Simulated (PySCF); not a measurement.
Molfile (atoms numbered from 1):
```
C8H7N
     RDKit          3D

 16 16  0  0  0  0  0  0  0  0999 V2000
   -2.1515    2.3836    0.0548 C   0  0  0  0  0  0  0  0  0  0  0  0
   -1.1774    1.6861   -0.0205 C   0  0  0  0  0  0  0  0  0  0  0  0
   -0.0386    0.8417   -0.1038 C   0  0  0  0  0  0  0  0  0  0  0  0
    1.1234    1.4261   -0.3783 N   0  0  0  0  0  0  0  0  0  0  0  0
    2.2022    0.6738   -0.4644 C   0  0  0  0  0  0  0  0  0  0  0  0
    2.1857   -0.7008   -0.2822 C   0  0  0  0  0  0  0  0  0  0  0  0
    0.9731   -1.3092    0.0045 C   0  0  0  0  0  0  0  0  0  0  0  0
   -0.1778   -0.5422    0.1010 C   0  0  0  0  0  0  0  0  0  0  0  0
   -1.5125   -1.1417    0.4065 C   0  0  0  0  0  0  0  0  0  0  0  0
   -2.9958    3.0039    0.1182 H   0  0  0  0  0  0  0  0  0  0  0  0
    3.1193    1.2022   -0.6902 H   0  0  0  0  0  0  0  0  0  0  0  0
    3.0928   -1.2798   -0.3621 H   0  0  0  0  0  0  0  0  0  0  0  0
    0.9200   -2.3791    0.1541 H   0  0  0  0  0  0  0  0  0  0  0  0
   -1.9232   -0.7074    1.3175 H   0  0  0  0  0  0  0  0  0  0  0  0
   -2.2142   -0.9295   -0.3995 H   0  0  0  0  0  0  0  0  0  0  0  0
   -1.4332   -2.2189    0.5331 H   0  0  0  0  0  0  0  0  0  0  0  0
  1  2  3  0
  2  3  1  0
  3  4  1  0
  4  5  2  0
  5  6  1  0
  6  7  2  0
  7  8  1  0
  8  9  1  0
  8  3  2  0
  1 10  1  0
  5 11  1  0
  6 12  1  0
  7 13  1  0
  9 14  1  0
  9 15  1  0
  9 16  1  0
M  END
```

All values are calculated (PySCF 2.14): shieldings: GIAO PBE0/pcSseg-1, geometry: GFN2-xTB. Averaged over atoms made equivalent by symmetry, fast rotation or ring inversion, single conformer, isolated molecule, non-relativistic.

Chemical shifts δ = σref − σ; $^{13}$C (σ = 186.93 ppm) and $^{1}$H (σ = 31.72 ppm) against TMS; NH3 for $^{15}$N (σ = 267.73 ppm), all at this level.

```csv
atoms,nucleus,count,δ (ppm)
C6,$^{13}$C,1,127.9
C9,$^{13}$C,1,23.2
H14/H15/H16,$^{1}$H,3,2.57
H13,$^{1}$H,1,?
C3,$^{13}$C,1,147.1
H11,$^{1}$H,1,8.80
C1,$^{13}$C,1,91.9
N4,$^{15}$N,1,366.3
H12,$^{1}$H,1,?
C8,$^{13}$C,1,143.9
C2,$^{13}$C,1,87.1
C5,$^{13}$C,1,152.8
C7,$^{13}$C,1,?
H10,$^{1}$H,1,?
```

Problem. Estimate the values marked ?.

Solution. 
- C7: 141.7 ppm, aromatic CH
- H13: 7.75 ppm, hydrogen on an aromatic CH; ring-current deshielding
- H12: 7.29 ppm, hydrogen on an aromatic CH; aromatic region
- H10: 3.08 ppm, hydrogen on a terminal alkyne carbon; it lies on the axis of the triple bond, in its shielding cone

Shifts are as computed. Against solution values, carbons near 30 ppm lie about +3 ppm off and those near 130 ppm about +5 ppm. Of 1211 compounds with measured shifts, 218 miss one by over three times the rms of a fit or turn the order of signals round; such compounds aren't used in these exercises. Experimental scales use liquid or dissolved standards, which lie at an offset from isolated NH3 (liquid NH3: subtract about 20 ppm). Unscaled 15N shifts of sp2 nitrogen come out 20 to 40 ppm too high even then.

Run time: the PBE0/pcSseg-1 NMR shielding run behind this (16 atoms in its input) took 25 s (wall time) on one thread of Arm Neoverse V2, with a peak memory of 0.84 GiB. The host was shared with other jobs, which can slow a run.
